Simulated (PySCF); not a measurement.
## Dipole moment and polarisability of (Me2In-mu-CCH)2

Species: (Me2In-mu-CCH)2, C₈H₁₄In₂.
Geometry (PBE0-D3(BJ)/def2-SVP, Å), atoms numbered from 1 in this order:
```
atom  x, y, z in Å
In1   -0.939    1.257    0.449
C2    -1.297    1.161    2.570
C3    -1.458    2.473   -1.250
C4    -1.368   -0.931   -0.292
C5    -2.425   -1.537   -0.457
In6    0.927   -1.263   -0.455
C7     1.415   -2.464    1.264
C8     1.335   -1.210   -2.569
C9     1.361    0.930    0.251
C10    2.375    1.602    0.422
H11   -0.863    0.229    2.958
H12   -0.822    2.014    3.075
H13   -2.375    1.171    2.782
H14   -1.086    3.499   -1.118
H15   -0.999    2.037   -2.148
H16   -2.549    2.500   -1.380
H17   -3.351   -2.067   -0.604
H18    1.034   -1.964    2.165
H19    2.504   -2.584    1.354
H20    0.950   -3.457    1.181
H21    2.416   -1.120   -2.748
H22    0.826   -0.340   -3.006
H23    0.965   -2.123   -3.057
H24    3.266    2.189    0.575
```

Level: CAM-B3LYP/def2-SVPD (PySCF), static field, nuclei fixed, core orbitals frozen in the response. The polarisability tensor in these axes (au):

```
x   170.51   4.01   1.05
y     4.01 165.18  -1.40
z     1.05  -1.40 167.98
```

Give the principal values, the mean and the anisotropy Δα = √{½[(α1 − α2)² + (α2 − α3)² + (α1 − α3)²]}.

Principal values 162.49, 168.51 and 172.67 au; mean 167.89 au = 24.88 Å³ = 27.68 × 10⁻⁴⁰ C²·m²/J; Δα = 8.87 au (5 % of the mean).

What is the dipole moment?

0.19 D at this geometry.

Refractivity n − 1 of an ideal gas of it at 400 K and 1 atm, from the electronic α?

N = p/kT = 1.8347 × 10¹⁹ cm⁻³, so n − 1 = 2π × N × 24.88 × 10⁻²⁴ cm³ = 2868 × 10⁻⁶ at long wavelengths.

Molar refractivity from α?

Lorentz–Lorenz: R = (4π/3)N_A α = 2.5225 cm³/(mol·Å³) × 24.88 Å³ = 62.8 cm³/mol, in the limit of long wavelengths.

Along which axes do the principal values lie, and how far do the nuclei extend along each?

Largest value along (0.88, 0.46, 0.06), where the nuclei span 7.89 Å; middle along (0.09, -0.29, 0.95), 5.46 Å; least along (-0.46, 0.84, 0.30), 6.23 Å. The strongest response lies along the longest span, while the other two are in reverse order.

Orientational against electronic polarisability at 273 K (dilute gas, rigid molecules)?

In Gaussian units μ²/3kT = 0.31 Å³ against 24.88 Å³, a ratio of 0.01; the Debye molar polarisation (4π/3)N_A(α + μ²/3kT) is 63.5 cm³/mol, leaving out the vibrational part.

What depolarisation ratio follows for Rayleigh scattering of linearly polarised light, taking the static tensor?

ρ = 3Δα²/(45ᾱ² + 4Δα²) = 236.1/(1268412 + 314.8) = 0.000186.

Geometry: PBE0-D3(BJ)/def2-SVP, one conformer, isolated molecule. Atoms past krypton carry effective core potentials; spin–orbit coupling is left out.

The run behind these numbers computed excited states as well. The run took 76 s wall, 2.9 min CPU (with the writing of density and orbital grids) on 2 threads, AMD EPYC 9R45 (x86_64), shared host with 96 logical CPUs at a one-minute load of 18, and the process peaked at 2.9 GiB of memory.
